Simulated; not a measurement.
Consider the redistribution: `C[SiH2]C[S][AlH2]` + `FBS` → `F[BH][AlH2]` + `C[SiH2]CSS`.

Calculated with an electronic-structure code (gas phase, PBE0-D4/def2-TZVP geometries, no zero-point term in ΔE). CCSD(T)/CBS adds triple-zeta CCSD(T) − MP2 to the extrapolated MP2 energy (def2 sets, frozen cores). This one scheme is used for every species. DFT in def2-TZVPP. B3LYP here is the variant with VWN-RPA as its local correlation; programs differ in this. Each species was taken in one conformer, which may not be the lowest.

`C[SiH2]C[S][AlH2]`:

Z-matrix (Å, degrees):
```
C
Si 1 1.892
Al 1 2.475 2 156.6
S 1 1.850 2 108.2 3 51.4
H 1 1.108 2 104.8 3 -69.8
H 1 1.094 2 109.9 3 173.5
C 2 1.862 1 110.6 3 10.9
H 2 1.491 1 107.5 3 132.1
H 2 1.486 1 107.1 3 -111.1
H 3 1.583 1 108.6 2 -51.3
H 3 1.582 1 106.2 2 175.8
H 7 1.092 2 110.4 1 -58.4
H 7 1.093 2 110.9 1 61.7
H 7 1.092 2 110.5 1 -178.5
```

`FBS`:

Z-matrix (Å, degrees):
```
B
F 1 1.322
S 1 1.794 2 117.9
H 1 1.194 2 119.5 3 -180.0
H 3 1.342 1 94.9 2 180.0
```

`F[BH][AlH2]`:

Cartesian coordinates in Å:
```
F -0.150 -2.069 0.469
B 0.494 -1.010 -0.009
Al -0.432 0.943 -0.004
H 1.603 -1.251 -0.426
H -0.239 1.937 1.225
H -1.276 1.451 -1.254
```

`C[SiH2]CSS`:

Cartesian coordinates in Å:
```
C 0.775 -1.500 -0.842
Si 0.541 -0.440 0.676
C 0.348 1.369 0.185
S -1.091 1.672 -0.883
S -2.678 1.547 0.384
H 0.836 -2.557 -0.573
H 1.694 -1.233 -1.369
H -0.062 -1.371 -1.532
H 1.716 -0.558 1.586
H -0.667 -0.871 1.430
H 0.306 2.044 1.042
H 1.204 1.676 -0.427
H -2.922 0.222 0.322
```

| level | ΔE (kJ/mol) | difference from CCSD(T)/CBS |
| --- | --- | --- |
| r2SCAN-D4 | 247.4 | 6.5 |
| PBE0-D4 | 237.0 | -3.9 |
| B3LYP-D4 | 229.1 | -11.8 |
| ωB97X-V | 235.0 | -5.9 |
| ωB97M-V | 242.7 | 1.8 |
| B2PLYP | 239.4 | -1.5 |
| r2SCAN | 247.4 | 6.5 |
| PBE0 | 236.8 | -4.1 |
| MP2/def2-TZVPP | 258.9 | 18.0 |
| SCS-MP2/def2-TZVPP | 247.4 | 6.5 |
| CCSD/def2-TZVPP | 242.7 | 1.8 |
| CCSD(T)/def2-TZVPP | 245.2 | 4.3 |
| MP2/def2-QZVPP | 256.0 | 15.1 |
| SCS-MP2/def2-QZVPP | 245.2 | 4.3 |
| HF/CBS(def2) | 231.5 | -9.4 |
| CCSD/CBS(def2) | 238.4 | -2.5 |
| CCSD(T)/CBS | 240.9 | 0 |

Largest T1 diagnostic among the species: 0.014.

From PBE to PBE0 (25 % exact exchange), in def2-TZVPP and without D4, ΔE moves by +7.4 kJ/mol. In def2-TZVPP, CCSD(T) changes the Hartree–Fock value by +12.5 kJ/mol (the triples alone add +2.5 kJ/mol) and MP2 changes it by +26.2 kJ/mol.

CCSD(T)/CBS has its own doubt, a few kJ/mol and more with outer-core shells, so smaller differences from it don't rank the levels.

Wall-clock times of runs on species here (5 to 14 atoms): B97M-V/def2-TZVPP single point (2 runs), 1.7 to 4.5 s each on 2 threads; r2SCAN-D4/def2-TZVPP single point (4 runs), 1.1 to 8 s each on 2 to 4 threads; wB97X-V/def2-TZVPP single point (4 runs), 1.8 to 14 s each on 2 to 4 threads; PBE0-D4/def2-TZVP vibrational analysis (2 runs), 15 to 33 s each on 2 threads; PBE0-D4/def2-TZVP relaxation (4 runs), 3.8 to 95 s each on 2 to 4 threads; CCSD(T)/def2-QZVPP single point, 3.1 min on 2 threads. The processor was Arm Neoverse V1 (where recorded). Some hosts were shared, and the program was a development build.
